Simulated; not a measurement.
Ac IV, 86 electrons, occupied as [Rn].

All-electron calculation, Dirac Kohn-Sham, PBE, spin-unpolarised, spherical densities, point nucleus; speed of light set to 13703.6 atomic units (100 times the physical value, a model run). Program: a radial shooting solver on a logarithmic mesh with Libxc functionals.

Energy parts (eV):
total: -645591.26
kinetic: 645466.36
electron-nucleus: -1530050.21
Hartree: 250198.16
exchange-correlation: -11205.57

Orbitals (lengths in bohr, moments of r in powers of bohr; r(90%) holds 90 % of the orbital's charge):
orbital,occ.,eigenvalue (eV),r(90%),<r>
1s1/2,2,-93772.28,0.0302,0.01699
2s1/2,2,-16155.50,0.109,0.07123
2p1/2,2,-15610.80,0.0969,0.06009
2p3/2,4,-15610.56,0.0969,0.06009
3s1/2,2,-4031.989,0.259,0.1779
3p1/2,2,-3767.798,0.251,0.1688
3p3/2,4,-3767.744,0.251,0.1688
3d3/2,4,-3274.362,0.226,0.1465
3d5/2,6,-3274.348,0.226,0.1465
4s1/2,2,-1006.662,0.544,0.3822
4p1/2,2,-886.4724,0.551,0.3824
4p3/2,4,-886.4588,0.551,0.3824
4d3/2,4,-662.9927,0.562,0.3805
4d5/2,6,-662.9893,0.562,0.3805
4f5/2,6,-355.2046,0.577,0.3719
4f7/2,8,-355.2036,0.577,0.3719
5s1/2,2,-231.3982,1.13,0.8022
5p1/2,2,-186.4218,1.20,0.8409
5p3/2,4,-186.4188,1.20,0.8409
5d3/2,4,-108.8913,1.38,0.9504
5d5/2,6,-108.8907,1.38,0.9504
6s1/2,2,-53.1200,2.51,1.777
6p1/2,2,-40.5431,2.82,1.977
6p3/2,4,-40.5426,2.82,1.977

The highest occupied level is 6p3/2 at -40.543 eV. The density falls to 0.001 e/bohr^3 at r = 3.77 bohr.

Time and hardware: the run behind this took 0.17 s of wall time on one thread (processor not recorded).
